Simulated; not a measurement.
Calculated with an electronic-structure code (gas phase, PBE0-D4/def2-TZVP geometries, no zero-point term in ΔE). CCSD(T)/CBS is the MP2 limit (def2-TZVPP, def2-QZVPP) plus CCSD(T) − MP2 in def2-TZVPP, frozen cores. DFT in def2-TZVPP. One conformer a species, not always the lowest.

Reaction (redistribution): `C=C[CH2][Al]([F])[Cl]` + `O[SiH](Cl)CF` → `C=C[CH2][Al]([F])[F]` + `O[SiH](Cl)CCl`

CCSD(T)/CBS gives -0.70 eV.

(1) Another level gave -0.58 eV. Which?
A. PBE0-D4/def2-TZVPP
B. SCS-MP2/def2-TZVPP
C. HF/def2-TZVPP
D. CCSD/def2-TZVPP

Largest T1 diagnostic among the species: 0.012.

## Answers

(1) A. PBE0-D4 -0.58, CCSD/def2-TZVPP -0.65, HF/def2-TZVPP -0.51, SCS-MP2/def2-TZVPP -0.70 eV.

In def2-TZVPP, CCSD(T) changes the Hartree–Fock value by −0.16 eV (the triples alone add −0.01 eV) and MP2 changes it by −0.23 eV.

CCSD(T)/CBS has its own doubt, a few kJ/mol and more with outer-core shells, so smaller differences from it don't rank the levels.

Wall-clock times of runs on species here (9 to 11 atoms): PBE0-D4/def2-TZVPP single point (4 runs), 2.9 to 6 s each; CCSD(T)/def2-TZVPP single point (4 runs), 2.2 to 4.7 min each. They ran on 4 threads of various Arm Neoverse processors (where recorded). Some hosts were shared, and the program was a development build.
